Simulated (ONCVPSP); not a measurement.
# Pseudopotential generation for titanium: ONCV, PBE, scalar-relativistic.

ONCVPSP 4.0.1 was run on this input:

```
# ATOM AND REFERENCE CONFIGURATION
# atsym  z   nc   nv     iexc    psfile
  Ti 22.00    3    4        4      upf
#
#   n    l    f
    1    0    2.00
    2    0    2.00
    2    1    6.00
    3    0    2.00
    3    1    6.00
    3    2    2.00
    4    0    2.00
#
# PSEUDOPOTENTIAL AND OPTIMIZATION
# lmax
    2
#
#   l,   rc,      ep,       ncon, nbas, qcut
    0    1.35    0.00    4    8    8.90
    1    1.60    0.00    3    8   11.00
    2    1.85    0.00    4    9   10.20
#
# LOCAL POTENTIAL
# lloc, lpopt,  rc(5),   dvloc0
    4    2    1.30    0.00
#
# VANDERBILT-KLEINMAN-BYLANDER PROJECTORs
# l, nproj, debl
    0    2    3.20
    1    3    1.60
    2    2    3.90
#
# MODEL CORE CHARGE
# icmod, fcfact, rcfact
    3    5.75    1.70
#
# LOG DERIVATIVE ANALYSIS
# epsh1, epsh2, depsh
   -4.00    5.00    0.02
#
# OUTPUT GRID
# rlmax, drl
    6.00    0.01
#
# TEST CONFIGURATIONS
# ncnf
    4
# nvcnf
#   n    l    f
    4
    3    0    2.00
    3    1    6.00
    3    2    2.00
    4    0    1.00
#
    4
    3    0    2.00
    3    1    6.00
    3    2    2.00
    4    0    0.00
#
    4
    3    0    2.00
    3    1    6.00
    3    2    1.00
    4    0    0.00
#
    4
    3    0    2.00
    3    1    6.00
    3    2    0.00
    4    0    0.00
#
```

Command:

```bash
oncvpsp.x < Ti.dat > Ti.out
```

The program printed (shortened: citation, most of the input echo, consistency checks and plot data are left out):

```
ONCVPSP  (Optimized Norm-Conservinng Vanderbilt PSeudopotential)
scalar-relativistic version 4.0.1

#   n    l    f        energy (Ha)
    1    0    2.00    -1.7892815E+02
    2    0    2.00    -1.9732061E+01
    2    1    6.00    -1.6326222E+01
    3    0    2.00    -2.3017400E+00
    3    1    6.00    -1.4281096E+00
    3    2    2.00    -1.5651097E-01
    4    0    2.00    -1.6415853E-01

Reference configufation results
  iterations    22
  all-electron total energy (Ha)   -8.53564434D+02

Begin loop to  construct optimized pseudo wave functions
and semi-local pseudopoentials for all angular momenta

Calculating optimized projector #   1

 for l=   0

    Fraction of norm inside rc  0.833335
    Optimizing pswf for qcut=   8.91 a_B^-1,  ecut=  39.69 Ha
    Residual kinetic energy error=  3.89D-06 Ha

    Energy error per electron        Cutoff
         Ha          eV             Ha
         0.01000     0.27211       21.74
         0.00100     0.02721       28.63
         0.00010     0.00272       33.43
         0.00001     0.00027       38.00

Calculating optimized projector #   2

 for l=   0

    Fraction of norm inside rc  0.032807
    Optimizing pswf for qcut=   8.91 a_B^-1,  ecut=  39.69 Ha
    Residual kinetic energy error=  1.07D-06 Ha

    Energy error per electron        Cutoff
         Ha          eV             Ha
         0.01000     0.27211       13.66
         0.00100     0.02721       23.44
         0.00010     0.00272       30.30
         0.00001     0.00027       35.37

   Wellstate for l =  1  n =  4
     eigenvalue =   0.1719
     asymptotic potential =   0.6719
     half-point radius =  3.9993

   Wellstate for l =  1  n =  5
     eigenvalue =   1.7719
     asymptotic potential =   2.2719
     half-point radius =  3.3823

Calculating optimized projector #   1

 for l=   1

    Fraction of norm inside rc  0.877260
    Optimizing pswf for qcut=  10.99 a_B^-1,  ecut=  60.38 Ha
    Residual kinetic energy error=  1.18D-09 Ha

    Energy error per electron        Cutoff
         Ha          eV             Ha
         0.01000     0.27211       15.09
         0.00100     0.02721       19.38
         0.00010     0.00272       23.48
         0.00001     0.00027       38.02

Calculating optimized projector #   2

 for l=   1

    Fraction of norm inside rc  0.067707
    Optimizing pswf for qcut=  10.99 a_B^-1,  ecut=  60.38 Ha
    Residual kinetic energy error=  1.78D-10 Ha

    Energy error per electron        Cutoff
         Ha          eV             Ha
         0.01000     0.27211       12.03
         0.00100     0.02721       16.96
         0.00010     0.00272       21.33
         0.00001     0.00027       27.73

Calculating optimized projector #   3

 for l=   1

    Fraction of norm inside rc  0.099523
    Optimizing pswf for qcut=  10.99 a_B^-1,  ecut=  60.38 Ha
    Residual kinetic energy error=  3.35D-10 Ha

    Energy error per electron        Cutoff
         Ha          eV             Ha
         0.01000     0.27211       14.09
         0.00100     0.02721       18.73
         0.00010     0.00272       22.90
         0.00001     0.00027       36.84

   Wellstate for l =  2  n =  6
     eigenvalue =   3.7435
     asymptotic potential =   4.2435
     half-point radius =  3.6357

Calculating optimized projector #   1

 for l=   2

    Fraction of norm inside rc  0.695874
    Optimizing pswf for qcut=  10.21 a_B^-1,  ecut=  52.08 Ha
    Residual kinetic energy error=  5.62D-08 Ha

    Energy error per electron        Cutoff
         Ha          eV             Ha
         0.01000     0.27211       25.58
         0.00100     0.02721       31.98
         0.00010     0.00272       37.17
         0.00001     0.00027       41.66

Calculating optimized projector #   2

 for l=   2

    Fraction of norm inside rc  0.161451
    Optimizing pswf for qcut=  10.21 a_B^-1,  ecut=  52.08 Ha
    Residual kinetic energy error=  2.67D-07 Ha

    Energy error per electron        Cutoff
         Ha          eV             Ha
         0.01000     0.27211       30.65
         0.00100     0.02721       37.40
         0.00010     0.00272       42.70
         0.00001     0.00027       46.62

Construct Vanderbilt / Kleinmman-Bylander projectors

B matrix Hermiticity error, ll=   0
   1   2    1.4166E-04

  Orthonormal projector coefficients  8.4156E+00 -4.6288E-01

B matrix Hermiticity error, ll=   1
   1   2    1.2181E-04
   1   3   -2.7080E-04
   2   3    5.9005E-05

  Orthonormal projector coefficients -1.6875E+00  3.8768E-01 -5.1295E-02

B matrix Hermiticity error, ll=   2
   1   2    1.1358E-04

  Orthonormal projector coefficients -7.4186E+00 -1.8042E+00

Model core correction analysis
  based on d2Exc/dn_idn_j

d2excae - all-electron derivatives

   -4.189146D-02   -3.826055D-02   -2.449210D-02   -2.209267D-03
   -3.826096D-02   -3.620794D-02   -2.459337D-02   -2.708927D-03
   -2.449269D-02   -2.459372D-02   -2.265123D-02   -9.771140D-03
   -2.208910D-03   -2.708309D-03   -9.768160D-03   -2.960987D-02

d2excps - pseudofunction derivatives with no core correction

   -4.336446D-02   -4.005387D-02   -2.628531D-02   -2.389565D-03
   -4.005424D-02   -3.782545D-02   -2.642591D-02   -2.886666D-03
   -2.628585D-02   -2.642624D-02   -2.393022D-02   -9.786522D-03
   -2.389195D-03   -2.886067D-03   -9.783549D-03   -2.962321D-02

rms 2nd derivative error    1.277938E-03

rmatch, rhocmatch    0.5357   16.3343

Teter function model core charge with specified parameters

d2excps - pseudofunction derivatives with core correction

   -3.525044D-02   -3.332085D-02   -2.353303D-02   -1.769864D-03
   -3.332096D-02   -3.215131D-02   -2.402999D-02   -2.373200D-03
   -2.353328D-02   -2.403016D-02   -2.283985D-02   -9.572775D-03
   -1.769450D-03   -2.372556D-03   -9.569799D-03   -2.957647D-02

rms 2nd derivative error    2.652428E-03

Pseudoatom total energy  -58.382377

Diagnostic tests using Vanderbilt-Kleinman-Bylander pseudopotentials
  1 or more projectors used as specified by nproj input data

   l    rcore       rmatch      e in        delta e   norm test  slope test

   0   1.3540537   1.3951657  -2.3017400  -0.0000076   1.0001215   1.0001297
   0   1.3540537   1.3951657  -0.1641585   0.0000035   1.0000484   1.0000470

   1   1.6009558   1.6495643  -1.4281096  -0.0000250   1.0001112   1.0001074
   1   1.6009558   1.6495643   0.1718904  -0.0000103   1.0001965   1.0001965
   1   1.6009558   1.6495643   1.7718904   0.0000639   1.0002083   1.0002083

   2   1.8592118   1.9156615  -0.1565110  -0.0000005   1.0000247   1.0000282
   2   1.8592118   1.9156615   3.7434890   0.0000311   1.0000694   1.0000694

 Testing for bound ghosts
   n   l    E NL Schr. Eq   E Basis Diag.   E Cutoff

   1   0       -2.301748       -2.301708    143.42
   2   0       -0.164155        0.057280    143.42

   2   1       -1.428135       -1.428103    154.52

   3   2       -0.156511       -0.153096    128.18

 Testing for highly-localized positive-energy ghosts
       l    <radius>/rc     E Basis Diag.   E Cutoff

Test configuration 0

   n   l     f        eae           eps        diff
   1   0  2.0000 -178.92814636
   2   0  2.0000  -19.73206107
   2   1  6.0000  -16.32622220
   3   0  2.0000   -2.30174004   -2.30174765   -7.61D-06
   3   1  6.0000   -1.42810959   -1.42813455   -2.50D-05
   3   2  2.0000   -0.15651097   -0.15651145   -4.79D-07
   4   0  2.0000   -0.16415853   -0.16415502    3.50D-06

    Total energies and differences
      AE_ref= -8.53564434D+02  AE_tst= -8.53564434D+02  dif=  0.00D+00
      PS_ref= -5.83823771D+01  PS_tst= -5.83823771D+01  dif= -3.62D-13
      PSP excitation error=  3.62D-13

Test configuration 1

   n   l     f        eae           eps        diff
   1   0  2.0000 -179.19977875
   2   0  2.0000  -19.99822907
   2   1  6.0000  -16.59286259
   3   0  2.0000   -2.56945398   -2.56981429   -3.60D-04
   3   1  6.0000   -1.69605428   -1.69629786   -2.44D-04
   3   2  2.0000   -0.41776036   -0.41798370   -2.23D-04
   4   0  1.0000   -0.38038938   -0.38036400    2.54D-05

    Total energies and differences
      AE_ref= -8.53564434D+02  AE_tst= -8.53294436D+02  dif=  2.70D-01
      PS_ref= -5.83823771D+01  PS_tst= -5.81123729D+01  dif=  2.70D-01
      PSP excitation error= -5.89D-06

Test configuration 2

   n   l     f        eae           eps        diff
   1   0  2.0000 -179.52514372
   2   0  2.0000  -20.31618171
   2   1  6.0000  -16.91144416
   3   0  2.0000   -2.88664728   -2.88758544   -9.38D-04
   3   1  6.0000   -2.01257144   -2.01320411   -6.33D-04
   3   2  2.0000   -0.72322626   -0.72379679   -5.71D-04

    Total energies and differences
      AE_ref= -8.53564434D+02  AE_tst= -8.52795674D+02  dif=  7.69D-01
      PS_ref= -5.83823771D+01  PS_tst= -5.76136061D+01  dif=  7.69D-01
      PSP excitation error= -1.12D-05

Test configuration 3

   n   l     f        eae           eps        diff
   1   0  2.0000 -180.15988853
   2   0  2.0000  -20.98142276
   2   1  6.0000  -17.57409133
   3   0  2.0000   -3.49278910   -3.49013845    2.65D-03
   3   1  6.0000   -2.60632768   -2.60405126    2.28D-03
   3   2  1.0000   -1.27486526   -1.27010343    4.76D-03

    Total energies and differences
      AE_ref= -8.53564434D+02  AE_tst= -8.51805360D+02  dif=  1.76D+00
      PS_ref= -5.83823771D+01  PS_tst= -5.66247513D+01  dif=  1.76D+00
      PSP excitation error=  1.45D-03

Test configuration 4

psatom: WARNING lschvkbb convergence error n,l,iter=   3   2   3
ea(ii),et,emin,emax -1.565115E-01 -1.721626E-01 -1.721626E-01 -1.721626E-01
run_config: WARNING for fully non-local PS atom, stg. 1
 WARNING no output for configuration 5
```

The run took about 3.1 s on one core of a shared server CPU.
